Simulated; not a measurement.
The same hydrolysis along the group F, Cl, Br.

Gas-phase electronic energies from the program, PBE0-D4/def2-TZVP geometries. CCSD(T)/CBS is the MP2 limit (def2-TZVPP, def2-QZVPP) plus CCSD(T) − MP2 in def2-TZVPP, frozen cores. This one scheme is used for every species. DFT in def2-TZVPP. For Br outer-core shells are correlated without core-valence functions, which leaves a few kJ/mol of doubt a bond. Scalar relativity is left out up to krypton. Each species was taken in one conformer, which may not be the lowest.

```tsv
reaction	CCSD/CBS(def2) (kJ/mol)	HF/CBS(def2) (kJ/mol)	ωB97M-V (kJ/mol)	CCSD(T)/CBS(def2) (kJ/mol)
`N=C(N)F` + H₂O → `N=C(O)F` + NH₃	15	8	11	15
`N=C(N)Cl` + H₂O → `N=C(O)Cl` + NH₃	19	12	14	19
`N=C(N)Br` + H₂O → `N=C(O)Br` + NH₃	26	21	22	26
```

Largest T1 diagnostic: 0.013, for `N=C(O)F`.

Wall-clock times of runs on species here: PBE0-D4/def2-TZVP vibrational analysis (8 runs), 0.8 to 67 s each. They ran on 2 to 4 threads of various AMD EPYC, Arm Neoverse and Intel Xeon processors (where recorded). Some shared hosts; development build.
